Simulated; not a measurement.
Reactions of `N[SiH2]C(N)[SiH3]`.

Gas-phase electronic energies from the program, PBE0-D4/def2-TZVP geometries. CCSD(T)/CBS is the MP2 limit (def2-TZVPP, def2-QZVPP) plus CCSD(T) − MP2 in def2-TZVPP, frozen cores. This one scheme is used for every species. DFT in def2-TZVPP. Elements past krypton have def2 core potentials. For Sn outer-core shells are correlated without core-valence functions, which leaves a few kJ/mol of doubt a bond. Scalar relativity is left out up to krypton. One conformer a species, not always the lowest.

| reaction | ωB97X-V (kcal/mol) | CCSD(T)/CBS(def2) (kcal/mol) |
| --- | --- | --- |
| `N[SiH2]C(N)[SiH3]` + `C#CS` → `C#CS[SiH3]` + `NC[SiH2]N` | -15.9 | -16.0 |
| `N[SiH2]C(N)[SiH3]` + `B[SiH](O)[SiH3]` → `B[SiH]([SiH3])O[SiH3]` + `NC[SiH2]N` | -26.7 | -26.7 |
| `N[SiH2]C(N)[SiH3]` + `[SiH3]S` → `N[SiH2]S[SiH3]` + `NC[SiH3]` | -17.6 | -17.9 |
| `N[SiH2]C(N)[SiH3]` + `[OH][SnH3]` → `N[SiH2][O][SnH3]` + `NC[SiH3]` | -31.4 | -31.8 |
| `N[SiH2]C(N)[SiH3]` + `[ZnH2]` → `N[SiH3]` + `N[CH]([SiH3])[ZnH]` | 7.4 | 5.9 |
| `N[SiH2]C(N)[SiH3]` + `C=C[O][AlH][F]` → `C=C([SiH3])[O][AlH][F]` + `NC[SiH2]N` | -0.1 | 0.2 |
| `N[SiH2]C(N)[SiH3]` + `COB(F)F` → `N[SiH2]B(F)F` + `COC(N)[SiH3]` | 49.1 | 51.8 |

Largest T1 diagnostic: 0.016, for `[ZnH2]`.

Wall times of runs on species here: CCSD(T)/def2-QZVPP single point (3 runs), 49 s to 2.2 min each. They ran on 2 to 4 threads of Arm Neoverse V1 or Arm Neoverse V2 (where recorded). Some shared hosts; development build.
